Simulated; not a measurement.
Reactions of CHBF2O (`O=CB(F)F`).

Program: an electronic-structure code. Geometries: PBE0-D4/def2-TZVP. ΔE: electronic, gas phase. CBS: MP2 limit from def2 TZ/QZ plus the TZ coupled-cluster correction, frozen cores. This one scheme is used for every species. Functionals use def2-TZVPP. B3LYP here is the variant with VWN-RPA as its local correlation; programs differ in this. For Se outer-core shells are correlated without core-valence functions, which leaves a few kJ/mol of doubt a bond. Scalar relativity is left out up to krypton. One conformer a species, not always the lowest.

| reaction | B3LYP-D4 (eV) | CCSD/CBS(def2) (eV) | r2SCAN-D4 (eV) | RPA@PBE/def2-TZVPP (eV) | CCSD(T)/CBS(def2) (eV) |
| --- | --- | --- | --- | --- | --- |
| `O=CB(F)F` + `CCO` → `CCOB(F)F` + `C=O` | -1.58 | -1.58 | -1.59 | -1.53 | -1.56 |
| `O=CB(F)F` + `O=C(S)[SeH]` → `O=C[Se]C(=O)S` + `FBF` | -0.21 | -0.05 | -0.28 | -0.10 | -0.13 |
| `O=CB(F)F` + `CC(=O)O` → `CC(=O)OB(F)F` + `C=O` | -1.09 | -1.09 | -1.08 | -1.05 | -1.07 |
| `O=CB(F)F` + `O[SiH3]` → `FB(F)O[SiH3]` + `C=O` | -1.56 | -1.56 | -1.55 | -1.49 | -1.53 |
| `O=CB(F)F` + SiH₄ → `O=CB(F)[SiH3]` + H–F | 1.87 | 1.81 | 1.89 | 1.83 | 1.78 |
| `O=CB(F)F` + CH₃NH₂ → `CNB(F)F` + `C=O` | -1.45 | -1.44 | -1.46 | -1.36 | -1.42 |
| `O=CB(F)F` + H₂ → `O=CBF` + H–F | 1.43 | 1.32 | 1.52 | 1.35 | 1.35 |
| `O=CB(F)F` + `C=N` → `C=NB(F)F` + `C=O` | -0.90 | -0.82 | -0.89 | -0.73 | -0.81 |
| `O=CB(F)F` + `CNC` → `CN(C)B(F)F` + `C=O` | -1.48 | -1.47 | -1.48 | -1.41 | -1.46 |
| `O=CB(F)F` + CH₄ → `CB(F)C=O` + H–F | 1.59 | 1.51 | 1.59 | 1.55 | 1.50 |

Largest T1 diagnostic: 0.017, for `O=C[Se]C(=O)S`.

Wall times of runs on species here (2 to 12 atoms): PBE0-D4/def2-TZVPP single point (24 runs), 0.05 to 6 s each; r2SCAN-D4/def2-TZVPP single point (24 runs), 0.2 to 8.5 s each; PBE0-D4/def2-TZVP relaxation (24 runs), 0.15 s to 7.2 min each; PBE0-D4/def2-TZVP vibrational analysis (24 runs), 0.15 s to 4.2 min each. They ran on 2 to 4 threads of various AMD EPYC, Arm Neoverse and Intel Xeon processors (where recorded). Some hosts were shared, and the program was a development build.
